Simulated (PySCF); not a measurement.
**TDDFT excited states: C6HMoNO5**

Species: Mo(CNH)(CO)5, C6HMoNO5 (singlet state).
SMILES: `[NH+]#[C-]->[Mo](<-[C-]#[O+])(<-[C-]#[O+])(<-[C-]#[O+])(<-[C-]#[O+])<-[C-]#[O+]`

Computed with TDDFT CAM-B3LYP/def2-SVPD, vertical, gas phase, core orbitals frozen in the response, def2 core potentials past Kr in PySCF 2.14.0, density-fitted response routines. Isolated species at its PBE0-D3(BJ)/def2-SVP geometry, gas phase. Spin–orbit coupling is left out.

```json
{"state": "S1", "E (eV)": "3.73", "E (kJ/mol)": "360", "λ (nm)": "332.5", "f": "0.0000", "|μ| (D)": "0.00", "main configurations (H = HOMO, L = LUMO)": "H-1/H→L+1/L+2 (≥96%)"}
{"state": "S2", "E (eV)": "3.74", "E (kJ/mol)": "360", "λ (nm)": "331.9", "f": "0.0000", "|μ| (D)": "0.00", "main configurations (H = HOMO, L = LUMO)": "H-2→L (54%), H-1/H→L+1/L+2 (≥37%)"}
{"state": "S3", "E (eV)": "3.82", "E (kJ/mol)": "369", "λ (nm)": "324.4", "f": "0.0024", "|μ| (D)": "0.40", "main configurations (H = HOMO, L = LUMO)": "H-1/H→L (≥65%), H-2→L+1/L+2 (≥27%)"}
{"state": "S4", "E (eV)": "3.82", "E (kJ/mol)": "369", "λ (nm)": "324.4", "f": "0.0024", "|μ| (D)": "0.40", "main configurations (H = HOMO, L = LUMO)": "H-1/H→L (≥65%), H-2→L+1/L+2 (≥27%)"}
{"state": "S5", "E (eV)": "3.90", "E (kJ/mol)": "377", "λ (nm)": "317.5", "f": "0.0000", "|μ| (D)": "0.00", "main configurations (H = HOMO, L = LUMO)": "H-1/H→L+1/L+2 (≥89%)"}
{"state": "S6", "E (eV)": "3.91", "E (kJ/mol)": "377", "λ (nm)": "317.2", "f": "0.0000", "|μ| (D)": "0.00", "main configurations (H = HOMO, L = LUMO)": "H-2→L (45%), H-1/H→L+1/L+2 (≥44%)"}
{"state": "S7", "E (eV)": "4.21", "E (kJ/mol)": "406", "λ (nm)": "294.8", "f": "0.029", "|μ| (D)": "1.34", "main configurations (H = HOMO, L = LUMO)": "H-1/H→L+1/L+2 (≥78%)"}
{"state": "S8", "E (eV)": "4.36", "E (kJ/mol)": "421", "λ (nm)": "284.2", "f": "0.022", "|μ| (D)": "1.16", "main configurations (H = HOMO, L = LUMO)": "H-1/H→L+3 (≥28%), H-2→L+1/L+2 (≥27%), H-1/H→L (≥20%)"}
{"state": "S9", "E (eV)": "4.36", "E (kJ/mol)": "421", "λ (nm)": "284.1", "f": "0.022", "|μ| (D)": "1.16", "main configurations (H = HOMO, L = LUMO)": "H-1/H→L+3 (≥28%), H-2→L+1/L+2 (≥27%), H-1/H→L (≥20%)"}
```

Triplets (Tamm–Dancoff): T1 3.53 eV, H-1/H→L (≥86%); T2 3.53 eV, H-1/H→L (≥86%); T3 3.59 eV, H-1/H→L+1/L+2 (≥56%), H-2→L (30%).

The lowest singlet level (S1/S2) comes at 333 nm (360 kJ/mol) in the ultraviolet; it is dark (f under 0.0005). The strongest level in the table is S8/S9 at 4.36 eV (284 nm, f = 0.044 summed). It is the last of those listed, so stronger ones may follow. S1/S2, S3/S4, S5/S6 and S8/S9 lie within about 0.01 eV of each other in each set; the point group C4v has degenerate representations, and within a degenerate level the listed configurations can mix freely. For S1 the Löwdin share of molybdenum is 52% in HOMO and at most 9% in LUMO+1. The listed states span 0.64 eV, and the widest gap between neighbours is 0.30 eV (S6 to S7). Weighted by f, the mean energy of these states is 4.27 eV. Orbital energies (eV): HOMO-3 -12.69, HOMO-2 -7.88, HOMO-1 -7.72, HOMO -7.72, LUMO -0.49, LUMO+1 -0.39, LUMO+2 -0.39. No computed singlet lies in the visible range (380 to 750 nm); the lowest, at 333 nm, stands 0.47 eV above its violet end (3.26 eV). The vertical ionisation energy (ΔSCF) is 8.04 eV, 3.68 eV above S9. Orbitals of the list HOMO-3 to LUMO+2 that lie within 0.01 eV of each other are written together with a slash and their weights summed (≥ marks a lower bound); for degenerate orbitals outside that list single weights are arbitrary. Singlets were solved by full linear response, triplets in the Tamm–Dancoff approximation. The highest level found (4.49 eV, f 0.0000 so far) is left out, since the window may have cut off a degenerate partner.

Timing: the TDDFT CAM-B3LYP/def2-SVPD run behind this (14 atoms in its input) needed 17 min on one thread of AMD EPYC, with a peak memory of 1.8 GiB. The host was shared with other jobs.
